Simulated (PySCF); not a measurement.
C5H12NOP.
Z-matrix (Å and degrees, GFN2-xTB geometry), rows numbered from 1:
```
C 
C   1  1.3210
P   2  1.8269  1  118.85
C   3  1.8333  2  105.24  1  -132.75
O   3  1.4631  2  113.69  1    -8.18
N   3  1.6891  2  108.12  1   116.79
C   6  1.4461  3  117.18  2   -98.04
C   6  1.4442  3  120.46  2    48.04
H   1  1.0785  2  119.41  3     2.75
H   1  1.0790  2  123.25  3  -178.29
H   2  1.0808  1  122.37  3   177.46
H   4  1.0882  3  107.36  2  -173.80
H   4  1.0884  3  106.67  2    69.50
H   4  1.0847  3  114.14  2   -51.55
H   7  1.0965  6  112.35  3    94.53
H   7  1.0928  6  109.39  3  -144.85
H   7  1.0879  6  108.29  3   -26.12
H   8  1.0871  6  109.94  3    29.32
H   8  1.0970  6  112.22  3   -91.88
H   8  1.0934  6  109.17  3   148.32
```

Computed at PBE0/pcSseg-1 (PySCF, non-relativistic), with Q(17O) = −0.0256 b, Q(14N) = 0.02044 b: O5, 17O (I = 5/2): χzz = -4.943 MHz, η = 0.112; N6, 14N (I = 1): χzz = -5.797 MHz, η = 0.130.

Q: Where would the pure quadrupole (NQR) lines of 17O at O5 fall for the rigid, isolated species?

A: From the eigenvalues of H = χ/[4I(2I − 1)] × [3Iz² − I(I + 1) + η(Ix² − Iy²)], steps between neighbouring levels, labelled as for η = 0: ±1/2↔±3/2 0.752 MHz, ±3/2↔±5/2 1.479 MHz (phosphoryl oxygen).

Q: Where would the pure quadrupole (NQR) lines of 14N at N6 fall for the rigid, isolated species?

A: From ν± = (3/4)|χ|(1 ± η/3) and ν0 = |χ|η/2: ν+ 4.536 MHz, ν− 4.160 MHz, ν0 0.376 MHz (nitrogen bonded to 2 C and P).

In a crystal, neighbours and librations shift these lines. GFN2-xTB bond lengths can be off by several hundredths of an ångström, more for odd bonds, and the gradients follow them. The small basis limits the accuracy of the gradients.

One conformer stands for the species.

Run time: the PBE0/pcSseg-1 NMR shielding run behind this (20 atoms in its input) took 97 s of wall time on one thread (processor not recorded).
